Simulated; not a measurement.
Results at the PBE0-D4/def2-TZVP geometry: HOMO–LUMO gap (PBE0/def2-TZVPP) 6.67 eV; HOMO energy (PBE/def2-TZVPP) -5.31 eV; size of the dipole moment (ωB97M-V/def2-TZVPP) 2.01 D.

Each molecule was computed in one conformer, which needn't be the lowest.

Which molecule gave them?
A. `NC1=C[SiH2]1`
B. `C[SiH]1C=N1`
C. `N=C=C[SiH3]`
D. `[SiH3]C1=NC1`

A. The others give `C[SiH]1C=N1`: 5.81, -5.25, 2.42; `[SiH3]C1=NC1`: 6.53, -6.36, 2.13; `N=C=C[SiH3]`: 6.88, -5.90, 1.49.

Wall-clock times of runs on species here: PBE0-D4/def2-TZVP vibrational analysis (4 runs), 68 s to 2 min each. They ran on 2 threads of various Arm Neoverse and Intel Xeon processors. Shared hosts; development build.
